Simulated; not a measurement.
Reactions of `BOCC(F)(F)F`.

Gas-phase electronic energies from the program, PBE0-D4/def2-TZVP geometries. CCSD(T)/CBS adds triple-zeta CCSD(T) − MP2 to the extrapolated MP2 energy (def2 sets, frozen cores). This one scheme is used for every species. DFT in def2-TZVPP. B3LYP here is the variant with VWN-RPA as its local correlation; programs differ in this. Elements past krypton have def2 core potentials. For Ga, Se, Te outer-core shells are correlated without core-valence functions, which leaves a few kJ/mol of doubt a bond. Scalar relativity is left out up to krypton. Each species was taken in one conformer, which may not be the lowest.

| reaction | r2SCAN-D4 (kJ/mol) | B3LYP-D4 (kJ/mol) | CCSD(T)/CBS(def2) (kJ/mol) |
| --- | --- | --- | --- |
| `BOCC(F)(F)F` → `BOCF` + `F[C]F` | 302 | 279 | 286 |
| `BOCC(F)(F)F` + `OC[SiH](F)F` → `BOC[SiH](F)F` + `OCC(F)(F)F` | -8 | -9 | -9 |
| `BOCC(F)(F)F` + H₂ → trifluoromethane + `BOC` | -35 | -44 | -39 |
| `BOCC(F)(F)F` + `OB(O)[TeH]` → `OB(O)[Te]C(F)(F)F` + `BOC` | 24 | 17 | 26 |
| `BOCC(F)(F)F` + `[CH3][GaH][Se]C` → `[BH2][GaH][Se]C` + `COCC(F)(F)F` | 234 | 233 | 236 |
| `BOCC(F)(F)F` + `CCN[SiH2]Cl` → `BN(CC)[SiH2]Cl` + `OCC(F)(F)F` | 6 | 8 | 3 |

Largest T1 diagnostic: 0.017, for `F[C]F`.

Wall-clock times of runs on species here: PBE0-D4/def2-TZVP vibrational analysis (12 runs), 0.15 s to 3.8 min each. They ran on 2 to 4 threads of various AMD EPYC, Arm Neoverse and Intel Xeon processors (where recorded). Some shared hosts; development build.
